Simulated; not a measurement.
Reaction (ligand exchange at the Al–S bond): `[AlH2][S][AlH][SiH3]` + `C[Si](O)(F)Cl` → `C[Si](F)(Cl)[O][AlH2]` + `[SiH3][AlH][SH]`

Calculated with an electronic-structure code (gas phase, PBE0-D4/def2-TZVP geometries, no zero-point term in ΔE). CCSD(T)/CBS adds triple-zeta CCSD(T) − MP2 to the extrapolated MP2 energy (def2 sets, frozen cores). Functionals use def2-TZVPP. B3LYP here is the variant with VWN-RPA as its local correlation; programs differ in this. One conformer a species, not always the lowest. Close contacts that the SMILES don't draw, and that count in the energies: H···Al 2.01 Å in `[AlH2][S][AlH][SiH3]`.

`[AlH2][S][AlH][SiH3]`:

```xyz
10

Al   -0.325    0.303   -1.674
S    -1.954    1.306   -0.514
Al   -0.816    1.027    1.291
Si    0.753   -0.818    0.855
H     1.086    1.033   -1.631
H    -0.751   -0.695   -2.823
H    -1.057    1.759    2.668
H     2.223   -0.612    0.826
H     0.392   -1.221   -0.583
H     0.450   -2.082    1.585
```

`C[Si](O)(F)Cl`:

Cartesian coordinates in Å:
```
C -0.017 -1.154 -0.539
Si 0.242 0.462 0.288
O -0.947 1.481 -0.136
F 1.652 1.073 -0.125
Cl 0.314 0.278 2.328
H -0.962 -1.597 -0.222
H 0.792 -1.844 -0.293
H -0.043 -1.019 -1.623
H -1.031 2.319 0.323
```

`C[Si](F)(Cl)[O][AlH2]`:

Z-matrix (Å, degrees):
```
C
Si 1 1.838
H 1 1.092 2 110.4
H 1 1.091 2 110.7 3 120.2
H 1 1.093 2 110.1 3 -119.7
F 2 1.592 1 109.3 3 -178.3
Cl 2 2.052 1 110.3 3 -62.0
O 2 1.603 1 112.8 3 60.6
Al 8 1.696 2 157.7 1 -167.9
H 9 1.577 8 118.8 2 -4.9
H 9 1.577 8 116.1 2 175.3
```

`[SiH3][AlH][SH]`:

```xyz
8

Si   -1.273    0.601   -0.671
Al    0.538   -0.701    0.335
S     2.287    0.417    1.019
H    -0.935    2.048   -0.757
H    -2.524    0.467    0.128
H    -1.575    0.115   -2.048
H     0.545   -2.274    0.533
H     2.937   -0.673    1.462
```

```tsv
level	ΔE (kJ/mol)	difference from CCSD(T)/CBS
PBE-D4	-17.8	18.0
r2SCAN-D4	-27.4	8.4
PBE0-D4	-20.3	15.5
ωB97X-V	-38.0	-2.2
PBE	-22.5	13.3
r2SCAN	-28.0	7.8
PBE0	-24.1	11.7
B3LYP	-54.4	-18.6
SCS-MP2/def2-TZVPP	-46.8	-11.0
CCSD/def2-TZVPP	-47.0	-11.2
CCSD(T)/def2-TZVPP	-40.1	-4.3
HF/def2-QZVPP	-76.1	-40.3
MP2/def2-QZVPP	-34.9	0.9
SCS-MP2/def2-QZVPP	-45.2	-9.4
HF/CBS(def2)	-76.4	-40.6
MP2/CBS(def2)	-32.3	3.5
CCSD(T)/CBS	-35.8	0
```

Largest T1 diagnostic among the species: 0.013.

In def2-TZVPP, CCSD(T) changes the Hartree–Fock value by +33.6 kJ/mol (the triples alone add +6.9 kJ/mol) and MP2 changes it by +37.1 kJ/mol. The D4 term adds +8.0 kJ/mol with B3LYP and +3.8 kJ/mol with PBE0; it sums over pairs of atoms, weighted by their polarisabilities, and B3LYP, whose exchange is more repulsive, gets the larger term.

CCSD(T)/CBS has its own doubt, a few kJ/mol and more with outer-core shells, so smaller differences from it don't rank the levels.

Wall-clock times of runs on species here (8 to 11 atoms): PBE-D4/def2-TZVPP single point (4 runs), 2 to 6 s each; PBE0-D4/def2-TZVPP single point (4 runs), 2.2 to 8.5 s each; wB97X-V/def2-TZVPP single point (4 runs), 6.5 to 20 s each; MP2/def2-QZVPP single point (4 runs), 12 to 48 s each; PBE0-D4/def2-TZVP vibrational analysis (3 runs), 68 s to 4.4 min each; CCSD(T)/def2-TZVPP single point (4 runs), 26 s to 10 min each. They ran on 2 to 4 threads of Arm Neoverse V1 or Arm Neoverse V2 (where recorded). Some hosts were shared with other jobs. The program was a development build.
